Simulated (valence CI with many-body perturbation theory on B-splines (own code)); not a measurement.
Valence orbitals of Mc CIII

Method: configuration interaction combined with many-body perturbation theory (CI+MBPT): three valence electrons over a frozen Dirac-Fock core [Ne], radial functions for each j: 11 s, 11 p, 9 d, 7 f, 5 g, 2 h, 1 i, with the one-electron correlation potential Σ1, the two-electron term Σ2, the three-electron term Σ3, Breit, model QED; selected CI, second order for the rest (own B-spline code, finite nucleus).

The last digits are not significant, and no measured levels were compared; by estimate large intervals hold to a few tenths of a per cent, small ones and those within an open d or f shell to about a per cent. The start configuration was taken from a lighter ion of the sequence.

These are the spectroscopic orbitals of the CI (the correlating ones are not listed), shaped by the core and the other valence electrons. h is the expectation value of the core's Dirac-Fock operator, without the valence repulsion; Σ1 is computed up to l = 3 at one energy for each symmetry, that of its lowest orbital but kept below the first core excitation, so for empty shells it is not the orbital's own correlation shift; Breit and QED include the response of the core.

| Orbital | h (hartree) | Σ1 (cm⁻¹) | Breit (cm⁻¹) | QED (cm⁻¹) | ⟨r⟩ (bohr) |
| --- | --- | --- | --- | --- | --- |
| 3s1/2 | -808.23 | -10886 | 286809 | 236374 | 0.09619 |
| 4s1/2 | -427.77 | -3590 | 105758 | 92087 | 0.1837 |
| 5s1/2 | -263.13 | -1635 | 48987 | 44360 | 0.3008 |
| 6s1/2 | -177.75 | -885 | 26923 | 24636 | 0.4467 |
| 3p1/2 | -797.22 | -15632 | 486158 | 70142 | 0.08804 |
| 4p1/2 | -423.36 | -5201 | 179407 | 26631 | 0.1765 |
| 5p1/2 | -260.97 | -2396 | 81414 | 12831 | 0.2941 |
| 6p1/2 | -176.55 | -1304 | 44804 | 7126 | 0.4407 |
| 3p3/2 | -663.79 | -8493 | 165359 | 61964 | 0.1087 |
| 4p3/2 | -369.27 | -3200 | 66477 | 25571 | 0.2044 |
| 5p3/2 | -234.09 | -1556 | 41307 | 12884 | 0.3294 |
| 6p3/2 | -161.33 | -875 | 23508 | 7370 | 0.4834 |
| 3d3/2 | -651.54 | -12213 | 164529 | 909 | 0.09128 |
| 4d3/2 | -364.61 | -3705 | 63817 | 1554 | 0.1880 |
| 5d3/2 | -231.82 | -1692 | 31280 | 1026 | 0.3138 |
| 3d5/2 | -627.92 | -8248 | 77141 | 10312 | 0.09674 |
| 4d5/2 | -354.4 | -2443 | 28301 | 5222 | 0.1948 |
| 5d5/2 | -226.57 | -1118 | 14494 | 2852 | 0.3221 |
| 4f5/2 | -352.3 | -2528 | 5978 | -1316 | 0.1676 |
| 5f5/2 | -225.51 | -1254 | 4178 | -640 | 0.2954 |
| 4f7/2 | -347.86 | -2153 | 2355 | 1063 | 0.1711 |
| 5f7/2 | -223.22 | -1053 | 1611 | 579 | 0.2994 |
| 5g7/2 | -223.07 |  | 140 | -400 | 0.2615 |
| 5g9/2 | -221.74 |  | 46.2 | 311 | 0.2640 |

Among the shells of the start configuration 3s2 3p1, Σ1 is largest in size for 3p1/2, where it is 0.0089 % of h.

Lowest root of each symmetry, sizes in configuration state functions:

```json
{"J": "1/2", "Parity": "even", "Roots": "9", "Reference": "63", "Variational": "7437", "Second order": "2627", "Change by selected CI (cm⁻¹)": "-20616", "Change by second order (cm⁻¹)": "0"}
{"J": "3/2", "Parity": "even", "Roots": "13", "Reference": "98", "Variational": "12339", "Second order": "3435", "Change by selected CI (cm⁻¹)": "-13843", "Change by second order (cm⁻¹)": "-1"}
{"J": "5/2", "Parity": "even", "Roots": "12", "Reference": "98", "Variational": "14059", "Second order": "7301", "Change by selected CI (cm⁻¹)": "-14706", "Change by second order (cm⁻¹)": "-1"}
{"J": "7/2", "Parity": "even", "Roots": "6", "Reference": "66", "Variational": "12160", "Second order": "13884", "Change by selected CI (cm⁻¹)": "-13156", "Change by second order (cm⁻¹)": "-2"}
{"J": "9/2", "Parity": "even", "Roots": "3", "Reference": "37", "Variational": "8849", "Second order": "10140", "Change by selected CI (cm⁻¹)": "-11588", "Change by second order (cm⁻¹)": "-3"}
{"J": "1/2", "Parity": "odd", "Roots": "9", "Reference": "53", "Variational": "7412", "Second order": "1801", "Change by selected CI (cm⁻¹)": "-20171", "Change by second order (cm⁻¹)": "0"}
{"J": "3/2", "Parity": "odd", "Roots": "14", "Reference": "85", "Variational": "12454", "Second order": "1642", "Change by selected CI (cm⁻¹)": "-15854", "Change by second order (cm⁻¹)": "0"}
{"J": "5/2", "Parity": "odd", "Roots": "12", "Reference": "81", "Variational": "14008", "Second order": "7261", "Change by selected CI (cm⁻¹)": "-15366", "Change by second order (cm⁻¹)": "-1"}
{"J": "7/2", "Parity": "odd", "Roots": "7", "Reference": "58", "Variational": "12453", "Second order": "9196", "Change by selected CI (cm⁻¹)": "-15917", "Change by second order (cm⁻¹)": "-1"}
{"J": "9/2", "Parity": "odd", "Roots": "3", "Reference": "27", "Variational": "8793", "Second order": "5144", "Change by selected CI (cm⁻¹)": "-8892", "Change by second order (cm⁻¹)": "-3"}
```

Time and hardware: the run behind this needed 91 s of wall time on one thread of Arm Neoverse V2. The host was shared with other jobs, which can slow a run.
